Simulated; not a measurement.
`OC#CC[SiH3]` + H₂ → `C#CC[SiH3]` + H₂O at 700 K and 1 bar (hydrogenolysis of a C–O bond).

Program: an electronic-structure code. Geometries: PBE0-D4/def2-TZVP. ΔE: electronic, gas phase. CCSD(T)/CBS is the MP2 limit (def2-TZVPP, def2-QZVPP) plus CCSD(T) − MP2 in def2-TZVPP, frozen cores. This one scheme is used for every species. Each species was taken in one conformer, which may not be the lowest.

| species | CCSD(T)/CBS energy (Eh) | H − E (kJ/mol) | S (J/(mol·K)) |
| --- | --- | --- | --- |
| `OC#CC[SiH3]` | -481.92830 | 280.9 | 469.6 |
| H₂ | -1.17544 | 46.8 | 155.3 |
| `C#CC[SiH3]` | -406.77430 | 256.5 | 417.9 |
| H₂O | -76.37941 | 80.5 | 218.4 |

H − E and S are ideal-gas, rigid-rotor, harmonic terms from PBE0-D4/def2-TZVP, for one conformer and one mirror image of each species. For small species the MP2-based limit differs from directly extrapolated CCSD(T) by up to some mEh (0.8 for H₂); such offsets cancel only in part. 1 Eh = 2625.50 kJ/mol, R = 8.31446 J/(mol·K).

Q: By hand: ΔE, ΔH, ΔS and ΔG.

A: ΔE = (-406.77430) + (-76.37941) − (-481.92830) − (-1.17544) = -0.04997 Eh = -131.2 kJ/mol. Δ(H − E) = 256.5 + 80.5 − 280.9 − 46.8 = 9.3, so ΔH = -121.9 kJ/mol. ΔS = 417.9 + 218.4 − 469.6 − 155.3 = 11.4 J/(mol·K). ΔG = -121.9 − 700 × (11.4)/1000 = -129.9 kJ/mol.

Q: By hand: the equilibrium constant, and the temperature at which ΔG would vanish if ΔH and ΔS stayed fixed.

A: log₁₀ K = −ΔG/(RT ln 10) = 9.7. ΔH and −TΔS have one sign here, so there is no such temperature.

The number of gas molecules stays the same, so ΔS is small and ΔH decides. A doubt of 5 kJ/mol in ΔE shifts log₁₀ K by 0.4 here. Other conformers and mirror images would add mixing entropy, several J/(mol·K) or more a flexible species. These are equilibria of isolated gas molecules and say nothing of rates. Largest T1 diagnostic: 0.012 (customary marks: 0.02 for closed shells, 0.045 for open ones).

ΔS is within the doubt of such terms, so its sign, and with it that verdict, could turn.

Wall-clock times of runs on species here (2 to 11 atoms): CCSD(T)/def2-QZVPP single point (2 runs), 0.15 to 1.4 s each on 2 threads; PBE0-D4/def2-TZVPP single point (4 runs), 0.05 to 2.4 s each on 2 to 4 threads; PBE0-D4/def2-TZVP relaxation (4 runs), 0.15 to 17 s each on 2 to 4 threads; MP2/def2-QZVPP single point (2 runs), 16 s each on 2 to 4 threads; CCSD(T)/def2-TZVPP single point (4 runs), 0.1 to 71 s each on 2 to 4 threads; PBE0-D4/def2-TZVP vibrational analysis (4 runs), 0.15 s to 1.9 min each on 2 to 4 threads. The processor was AMD EPYC 9R14 (where recorded). Some hosts were shared, so the times are rough. The program was a development build.
